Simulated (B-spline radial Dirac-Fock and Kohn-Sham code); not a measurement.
Level of theory: Dirac-Fock (average of configuration) total-energy differences with a finite nucleus, the Breit interaction including its frequency dependence, and self-energy and vacuum-polarisation corrections; a radial atomic solver. Free neutral atoms.

Q: Order these X-ray lines by photon energy, lowest first.
A. Bk Lβ3
B. Sn Kβ1
C. Pd Kβ1
D. No Lβ6
E. Cf Lβ7
F. Ac Lγ1

A: F (18401.2 eV), E (19483.9 eV), D (19747.3 eV), A (20281.5 eV), C (23815.6 eV), B (28482.0 eV).

Values without a named source are computed, but for edge energies of neutral atoms, which are taken from tables.
